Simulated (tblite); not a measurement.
Species: C₆H₈OS.
Cartesian coordinates in Å at the GFN2-xTB level; atoms count from 1:
```xyz
16
C6H8OS angstrom
C     -2.335    0.322    0.282
C     -1.160   -0.415   -0.254
S     -1.165   -1.116   -1.721
C      0.048   -0.381    0.614
C      1.368   -0.987    0.105
C      2.019    0.409    0.092
C      0.725    1.000    0.580
O      0.324    2.095    0.832
H     -2.032    1.339    0.540
H     -2.699   -0.151    1.195
H     -3.139    0.352   -0.447
H     -0.223   -0.653    1.637
H      1.272   -1.442   -0.878
H      1.825   -1.696    0.790
H      2.314    0.779   -0.889
H      2.851    0.555    0.778
```

Method: GFN2-xTB as coded in tblite; computed harmonic values from a numerical Hessian at the method's own geometry, unscaled. Against measured fundamentals such values can be off by several per cent, at times by over 20. One conformer, not necessarily the lowest.

Harmonic wavenumbers (cm⁻¹): 44.4, 65.7, 129.7, 156.1, 226.3, 332.5, 404.0, 417.8, 479.5, 548.4, 653.0, 731.6, 756.0, 888.7, 944.2, 958.6, 1000.5, 1021.2, 1023.6, 1048.2, 1086.2, 1098.4, 1156.3, 1161.0, 1214.0, 1242.3, 1276.8, 1286.6, 1382.7, 1409.0, 1449.4, 1458.4, 1462.6, 1854.2, 2943.7, 2975.9, 2997.7, 2997.8, 3010.8, 3032.0, 3037.4, 3058.0.

A = 2587, B = 1440, C = 1072 MHz; mass 128.030 u (most abundant isotopes); point group C1, symmetry number 1.

Question: What is the zero-point energy?

Answer: ½Σν̃ = 27211 cm⁻¹ = 77.80 kcal/mol.

Question: Give the ideal-gas entropy at 273.15 K and 1 bar in the rigid-rotor, harmonic-oscillator model (classical rotation).

Answer: Translation 40.05, rotation 28.52, vibration 21.18: S = 89.7 cal/(mol K).

Question: And Cp and H(273.15 K) − H(0)?

Answer: Cp = 29.72 cal/(mol K), of which vibrations give 21.77 (their classical limit is 42 R = 83.5); H(273.15 K) − H(0) = 5.16 kcal/mol without the zero-point energy, 2.99 from vibrations.

Question: Blend soft modes into free rotors: weight 1/[1 + (100 cm⁻¹/ν̃)⁴] for the oscillator and the rest for a rotor with moment μB/(μ + B), μ = h/(8π²ν), B = 10⁻⁴⁴ kg m². What vibrational entropy results?

Answer: 19.08 cal/(mol K) in place of 21.18, which changes −T·S at 273.15 K by +0.57 kcal/mol.

Question: How do the functions run with temperature in this model?

Answer: 
```
 T (K)  S (cal/(mol K))  Cp (cal/(mol K))  H − H(0) (kcal/mol)  G − H(0) (kcal/mol)  ln q(vib)
    50             58.1              12.5                 0.50                -2.41       0.53
   100             68.0              16.4                 1.22                -5.58       1.58
298.15             92.4              31.9                 5.93               -21.63       5.65
373.15            100.3              38.4                 8.57               -28.86       7.17
   500            112.9              47.9                14.07               -42.39       9.74
   750            135.1              61.1                27.83               -73.46      14.75
  1000            153.9              69.5                44.23              -109.64      19.48
```

q(vib) and H(0) count from the zero-point level.

Question: What must be added to the electronic energy to get the Gibbs energy at 273.15 K and 1 bar?

Answer: ZPE + [H(273.15 K) − H(0)] − T·S = 77.80 + 5.16 − 24.51 = 58.45 kcal/mol.

Hindered rotation and anharmonicity are outside this model. Other conformers, if any are populated, would add a mixing term that is left out. The structure is chiral; the term R ln 2 for an equal mix with its mirror image is left out.

The run took 1.8 s of wall time on Intel Xeon at 2.50 GHz, one thread, shared host. This covers the Hessian and the dipole derivatives.
